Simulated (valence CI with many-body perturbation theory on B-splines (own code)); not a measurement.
Results of a calculation; reference values are marked as such.
# Energy levels of Bh102+

Method: valence CI with perturbative core correlation (CI+MBPT): three valence electrons over a frozen Dirac-Fock core [He], radial functions for each j: 11 s, 11 p, 10 d, 8 f, 5 g, 2 h, with the one-electron correlation potential Σ1, the two-electron term Σ2, the three-electron term Σ3, Breit, model QED; selected CI, second order for the rest, scaled by the run's own slope (own B-spline code, finite nucleus).

The last digits are not significant, and no measured levels were compared; by estimate large intervals hold to a few tenths of a per cent, small ones and those within an open d or f shell to about a per cent.

Levels 91 to 135 of 195, with energies above the lowest level, (2s^2 2p1/2) J=1/2. "Leading %" is the weight of the configuration and term that name the level; weights of strongly mixed levels are sums over their largest components and can fall short. In the jj column 3d3/2^4 stands for four electrons in 3d with j = 3/2.

| No. | Configuration | Term | J | E (Ry) | Leading % | Leading jj | g |
| --- | --- | --- | --- | --- | --- | --- | --- |
| 91 | 2s.2p.4f | 4F | 7/2 | 2798.5 | 25 | 2s 2p1/2 4f7/2 (100 %) | 1.134 |
| 92 | 2s.2p.4f | 2G | 9/2 | 2801.3 | 44 | 2s 2p1/2 4f7/2 (100 %) | 1.145 |
| 93 | 2s.2p.4f | 2F | 7/2 | 2801.5 | 31 | 2s 2p1/2 4f7/2 (100 %) | 1.121 |
| 94 | 2s.2p.4f | 2D | 5/2 | 2801.6 | 42 | 2s 2p1/2 4f7/2 (100 %) | 1.099 |
| 95 | 2p2.4p | 2P° | 3/2 | 2810.7 | 37 | 2p1/2^2 4p3/2 (98 %) | 1.314 |
| 96 | 2p2.4d | 2D | 3/2 | 2812.5 | 44 | 2p1/2^2 4d3/2 (98 %) | 0.779 |
| 97 | 2p2.4d | 2D | 5/2 | 2830.6 | 38 | 2p1/2^2 4d5/2 (98 %) | 1.182 |
| 98 | 2p2.4f | 2F° | 5/2 | 2831.1 | 43 | 2p1/2^2 4f5/2 (98 %) | 0.838 |
| 99 | 2p2.4f | 2F° | 7/2 | 2839.3 | 39 | 2p1/2^2 4f7/2 (98 %) | 1.125 |
| 100 | 2s.2p.3p | 4D | 7/2 | 2874.3 | 100 | 2s 2p3/2 3p3/2 (100 %) | 1.362 |
| 101 | 2s.2p.3p | 2P | 3/2 | 2875.8 | 55 | 2s 2p3/2 3p3/2 (100 %) | 1.429 |
| 102 | 2s.2p.3p | 4P | 5/2 | 2878.1 | 54 | 2s 2p3/2 3p3/2 (100 %) | 1.353 |
| 103 | 2s.2p.3p | 2S | 1/2 | 2878.9 | 47 | 2s 2p3/2 3p3/2 (100 %) | 1.274 |
| 104 | 2s.2p.3d | 4D° | 5/2 | 2882.6 | 43 | 2s 2p3/2 3d3/2 (100 %) | 1.173 |
| 105 | 2s.2p.3d | 2F° | 7/2 | 2883.2 | 50 | 2s 2p3/2 3d3/2 (100 %) | 1.140 |
| 106 | 2s.2p.3d | 4D° | 3/2 | 2883.5 | 43 | 2s 2p3/2 3d3/2 (100 %) | 1.265 |
| 107 | 2s.2p.3d | 4P° | 1/2 | 2884.6 | 80 | 2s 2p3/2 3d3/2 (100 %) | 2.024 |
| 108 | 2s.2p.3p | 2D | 5/2 | 2886.8 | 70 | 2s 2p3/2 3p3/2 (100 %) | 1.230 |
| 109 | 2s.2p.3p | 2P | 3/2 | 2889.3 | 56 | 2s 2p3/2 3p3/2 (100 %) | 1.202 |
| 110 | 2s.2p.3p | 2S | 1/2 | 2889.8 | 58 | 2s 2p3/2 3p3/2 (100 %) | 1.688 |
| 111 | 2s.2p.3d | 2D° | 3/2 | 2894.2 | 61 | 2s 2p3/2 3d3/2 (99 %) | 0.869 |
| 112 | 2s.2p.3d | 2F° | 5/2 | 2894.5 | 68 | 2s 2p3/2 3d3/2 (100 %) | 0.896 |
| 113 | 2s.2p.3d | 2P° | 1/2 | 2895.8 | 72 | 2s 2p3/2 3d3/2 (100 %) | 0.592 |
| 114 | 2p2.3p | 4D° | 5/2 | 2910.2 | 50 | 2p1/2 2p3/2 3p3/2 (100 %) | 1.380 |
| 115 | 2p2.3p | 2P° | 1/2 | 2910.5 | 38 | 2p1/2 2p3/2 3p3/2 (100 %) | 1.530 |
| 116 | 2p2.3p | 2F° | 7/2 | 2910.6 | 66 | 2p1/2 2p3/2 3p3/2 (100 %) | 1.172 |
| 117 | 2p2.3p | 2D° | 3/2 | 2910.7 | 52 | 2p1/2 2p3/2 3p3/2 (99 %) | 1.041 |
| 118 | 2p2.3p | 4S° | 3/2 | 2914.2 | 36 | 2p1/2 2p3/2 3p3/2 (100 %) | 1.413 |
| 119 | 2p2.3p | 2D° | 5/2 | 2914.5 | 68 | 2p1/2 2p3/2 3p3/2 (99 %) | 1.130 |
| 120 | 2p2.3d | 4F | 5/2 | 2916.8 | 47 | 2p1/2 2p3/2 3d3/2 (100 %) | 0.910 |
| 121 | 2p2.3d | 4F | 3/2 | 2917.1 | 43 | 2p1/2 2p3/2 3d3/2 (100 %) | 0.906 |
| 122 | 2p2.3d | 2G | 7/2 | 2917.7 | 58 | 2p1/2 2p3/2 3d3/2 (100 %) | 0.947 |
| 123 | 2p2.3p | 2P° | 1/2 | 2918.0 | 87 | 2p1/2 2p3/2 3p3/2 (99 %) | 0.539 |
| 124 | 2p2.3d | 4D | 1/2 | 2918.3 | 74 | 2p1/2 2p3/2 3d3/2 (100 %) | 0.338 |
| 125 | 2p2.3d | 2D | 5/2 | 2919.3 | 39 | 2p1/2 2p3/2 3d3/2 (100 %) | 1.082 |
| 126 | 2p2.3d | 2D | 3/2 | 2919.7 | 48 | 2p1/2 2p3/2 3d3/2 (100 %) | 1.047 |
| 127 | 2p2.3d | 2P | 1/2 | 2921.2 | 40 | 2p1/2 2p3/2 3d3/2 (100 %) | 1.380 |
| 128 | 2s.2p.3d | 4F° | 9/2 | 2922.2 | 100 | 2s 2p3/2 3d5/2 (100 %) | 1.275 |
| 129 | 2s.2p.3d | 2D° | 5/2 | 2925.2 | 41 | 2s 2p3/2 3d5/2 (99 %) | 1.275 |
| 130 | 2s.2p.3d | 4D° | 7/2 | 2925.5 | 57 | 2s 2p3/2 3d5/2 (100 %) | 1.258 |
| 131 | 2s.2p.3d | 2D° | 3/2 | 2926.8 | 39 | 2s 2p3/2 3d5/2 (99 %) | 1.162 |
| 132 | 2s.2p.3d | 2P° | 1/2 | 2929.1 | 80 | 2s 2p3/2 3d5/2 (99 %) | 0.830 |
| 133 | 2s.2p.3d | 2F° | 7/2 | 2935.2 | 72 | 2s 2p3/2 3d5/2 (100 %) | 1.149 |
| 134 | 2s.2p.3d | 2D° | 5/2 | 2937.0 | 62 | 2s 2p3/2 3d5/2 (100 %) | 1.131 |
| 135 | 2s.2p.3d | 2P° | 3/2 | 2937.5 | 69 | 2s 2p3/2 3d5/2 (100 %) | 1.236 |

Run time: the run behind this took 99 s of wall time on one thread of Arm Neoverse V1. The host was shared, so the time is rough.
